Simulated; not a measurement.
## A geometry optimisation of CH2FInO with PBE0-D3(BJ)/def2-SVP

The starting geometry of this gas-phase singlet was optimised with GFN2-xTB.

```yaml
atoms:
  - { symbol: C, position_ang: [0.1211, -0.8657, 0.6460] }
  - { symbol: F, position_ang: [1.1702, 0.6911, 0.6166] }
  - { symbol: In, position_ang: [1.1503, 0.4807, -1.7401] }
  - { symbol: O, position_ang: [-0.0091, -1.1437, -0.5547] }
  - { symbol: H, position_ang: [0.8392, -1.4074, 1.2697] }
  - { symbol: H, position_ang: [-0.6891, -0.3777, 1.1969] }
```

Task: Predict what it relaxes into with PBE0-D3(BJ)/def2-SVP.

Result: It rearranges to `FC[O][In]`. Distances that change by over a tenth: F2–In3 (2.37 → 2.71 Å). Contacts that close: C1–F2 (1.88 → 1.44 Å).

The energy falls by 0.33 eV over 11 steps:

```json
{"step": "1", "E − E(last) (eV)": "0.334"}
{"step": "2", "E − E(last) (eV)": "0.238"}
{"step": "3", "E − E(last) (eV)": "0.227"}
{"step": "4", "E − E(last) (eV)": "0.209"}
{"step": "5", "E − E(last) (eV)": "0.136"}
{"step": "7", "E − E(last) (eV)": "0.033"}
{"step": "8", "E − E(last) (eV)": "0.012"}
{"step": "9", "E − E(last) (eV)": "0.002"}
{"step": "10", "E − E(last) (eV)": "0.000"}
{"step": "11", "E − E(last) (eV)": "0.000"}
```

Final geometry (Å):

```
atom    x (Å)    y (Å)    z (Å)
   C   0.2484  -0.6746   0.6805
   F   1.0472   0.5174   0.7916
  In   1.0787   0.3664  -1.9117
   O   0.1048  -0.9811  -0.6005
   H   0.8026  -1.4321   1.2743
   H  -0.6992  -0.4188   1.2002
```

No frequencies were run, so the end isn't proven a minimum. Atoms past krypton carry core potentials, without spin–orbit terms. Run with an electronic-structure code, 23 s on 1 thread of Intel(R) Xeon(R) 6975P-C (Granite Rapids), on a shared host.
